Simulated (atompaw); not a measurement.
## Which change was made? (Am, PAW (atompaw))

- Element: Am (Z = 95)
- Generator: atompaw 4.2.0.5
- Type: PAW
- Functional: PBE
- Relativity: scalar-relativistic
- Frozen core: [Xe] 4f14 5d10
- Valence charge: 17
- Reference configuration: 5f7 6s2 6p6 6d0 7s1.5 7p0.5
- Partial waves: 6s (bound); 7s (bound); 6p (bound); 7p (bound); 6d (bound, empty); 6d channel at 3 Ry; 5f (bound); 5f channel at 0.65 Ry
- Local potential: troulliermartins scheme with l = 4 at -0.5 Ry, radius 2.30 bohr
- Core correction: smooth core density matched at 2.00 bohr
- Augmentation charge: besselshape compensation charge, radius 2.80 bohr; PAW radius 3.00 bohr; waves and projectors: bloechl

Cutoffs, loose and tight: the cutoffs (Ry, on a coarse ladder) from which the occupation-weighted sum of valence levels, in a spherical-Bessel basis at the reference potential, stays within 10 and 1 mRy of its value at 400 Ry. They see the waves, projectors and local potential, not the compensation charge or the core.

The base gives: outcome: generated; cutoff, loose: 45 Ry; cutoff, tight: 55 Ry; bound ghosts: none.

(1) After one change the result is: outcome: generated, no UPF (negative core plus compensation charge); cutoff, loose: 55 Ry; cutoff, tight: 70 Ry; bound ghosts: s. Which change was it?
A. local potential troulliermartins scheme with l = 4 at -0.5 Ry, radius 1.82 bohr
B. local potential troulliermartins scheme with l = 4 at -0.5 Ry, radius 2.10 bohr
C. local potential troulliermartins scheme with l = 4 at -0.5 Ry, radius 2.80 bohr
D. local potential troulliermartins scheme with l = 4 at -0.5 Ry, radius 2.54 bohr

Results:

(1) B. The others give: local potential troulliermartins scheme with l = 4 at -0.5 Ry, radius 2.54 bohr → outcome: generated; cutoff, loose: 35 Ry; cutoff, tight: 45 Ry; bound ghosts: none | local potential troulliermartins scheme with l = 4 at -0.5 Ry, radius 1.82 bohr → outcome: failed: atompaw: terminating projector 1000 | local potential troulliermartins scheme with l = 4 at -0.5 Ry, radius 2.80 bohr → outcome: generated; cutoff, loose: 30 Ry; cutoff, tight: 35 Ry; bound ghosts: none.

Timing: 5 timed runs behind this (1 unconverged or failed) lasted 11 to 14 s of wall time each (median 12 s), on one thread (processor not recorded).
